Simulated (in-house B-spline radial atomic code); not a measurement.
# BSE on G0W0@HF excitations of Db5+

Method: BSE on G0W0@HF. Computed with an all-electron radial atomic-structure program (B-spline basis): linear response of the closed shell [Rn] 5f14 with a statically screened interaction on G0W0 levels; scalar-relativistic (spin-free one-electron X2C), finite nucleus, no spin-orbit coupling, no double excitations, S, P, D and F terms only; shells from n = 4 respond. Only terms of natural parity with L up to 3 were computed.

Spin-orbit coupling is strong here, so these LS terms don't match observed levels.

Command:
```bash
python run_td.py task.json out
```
Settings (radii: box in bohr, nucleus in fm):
```
Z                        105
electrons                100
configuration            [Rn] 5f14
hamiltonian              x2c
method                   bse
box_radius               16.35
rms_radius               5.95995
intervals                69
```

Time taken, with all properties: 5 s on 1 thread of AMD EPYC 9R45 96-Core Processor (Zen 5), on a shared host.

The lowest states, in the order of their Tamm-Dancoff energies; the method's threshold (minus the highest G0W0 level) is 86.55 eV. Labels give the largest channel, * marks a mixed state, and oscillator strengths are full-response dipole values. Energies in eV:

```json
{"state": "5f → 6d 3P", "full response": "26.929", "Tamm-Dancoff": "26.993", "oscillator strength": "-"}
{"state": "5f → 6d 3F", "full response": "28.311", "Tamm-Dancoff": "28.345", "oscillator strength": "-"}
{"state": "5f → 6d 1F", "full response": "29.104", "Tamm-Dancoff": "29.116", "oscillator strength": "-"}
{"state": "5f → 6d 1P", "full response": "29.683", "Tamm-Dancoff": "29.953", "oscillator strength": "0.309"}
{"state": "5f → 7s 3F", "full response": "32.01", "Tamm-Dancoff": "32.02", "oscillator strength": "-"}
{"state": "5f → 7s 1F", "full response": "32.25", "Tamm-Dancoff": "32.25", "oscillator strength": "-"}
{"state": "6p → 6d 3P", "full response": "?", "Tamm-Dancoff": "?", "oscillator strength": "-"}
{"state": "6p → 6d 3F", "full response": "40.23", "Tamm-Dancoff": "40.30", "oscillator strength": "-"}
{"state": "6p → 6d 1F", "full response": "42.13", "Tamm-Dancoff": "42.18", "oscillator strength": "-"}
{"state": "5f → 7p 3D", "full response": "?", "Tamm-Dancoff": "?", "oscillator strength": "-"}
{"state": "6p → 7s 3P", "full response": "44.30", "Tamm-Dancoff": "44.31", "oscillator strength": "-"}
{"state": "5f → 7p 1D", "full response": "44.49", "Tamm-Dancoff": "44.51", "oscillator strength": "-"}
{"state": "6p → 7s 1P", "full response": "44.80", "Tamm-Dancoff": "44.87", "oscillator strength": "0.0571"}
{"state": "6p → 6d 1P", "full response": "46.91", "Tamm-Dancoff": "48.04", "oscillator strength": "5.81"}
```

(1) Where does 6p → 6d 3P lie?

(2) Where does 5f → 7p 3D lie?

(3) How large is the singlet-triplet splitting of 5f → 6d (F terms) in Tamm-Dancoff?

(4) What polarisabilities and dispersion coefficient does the method give?

## Answers

(1) At 39.23 eV in full response, 39.30 eV in Tamm-Dancoff.

(2) At 44.08 eV in full response, 44.09 eV in Tamm-Dancoff.

(3) 0.771 eV, from the unrounded values.

(4) Dipole 3.424 bohr³, quadrupole 4.759 bohr⁵, C6 19.91 hartree·bohr⁶ for two such species.
